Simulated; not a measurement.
The first iterations of a band of CH5BSi2 (9 atoms, charge 0, multiplicity 1).

The calculation used RKS PBE0/STO-3G.

```yaml
movable_images: 5
climbing_image: yes
spring: 5.0 eV/Å²
optimiser: quadratic models (default)
start_path: through a guess of the saddle point
force_threshold: 0.03 eV/Å
iteration_limit: 60
end_points: relaxed
```

Image 0:

```xyz
9
Properties=species:S:1:pos:R:3
B 0.490 2.606 -0.312
Si -0.339 1.105 0.064
C 0.485 -0.507 0.128
Si -0.259 -2.016 0.117
H 1.027 3.639 -0.317
H -1.769 1.066 -0.130
H 1.573 -0.479 0.196
H 0.482 -3.248 0.206
H -1.690 -2.164 0.047
```

Image 6:

```xyz
9
Properties=species:S:1:pos:R:3
B -0.447 2.109 -0.762
Si 0.392 1.196 0.471
C 0.437 -0.605 0.656
Si -0.289 -1.786 -0.297
H -0.988 2.739 -1.576
H 1.118 1.949 1.465
H 1.024 -0.948 1.511
H -0.159 -3.193 -0.017
H -1.087 -1.461 -1.450
```

| iteration | highest image above the first end (eV) | largest band force component (eV/Å) |
| --- | --- | --- |
| 1 | 2.690 | 13.830 |
| 2 | 0.502 | 4.116 |

Problem. Does the band converge within its limit, and where does its top end?

Solution. The forces met the threshold. It ended after 8 iterations with the highest image 0.220 eV above the first end. A vibrational analysis at the climbing image gives one clearly imaginary mode, 145i cm⁻¹: a first-order saddle point. Limits of this set-up: minimal basis.

The run took 24 s on 1 thread of AMD EPYC 9R45 96-Core Processor (Zen 5), on a shared host, peak memory 0.12 GiB.
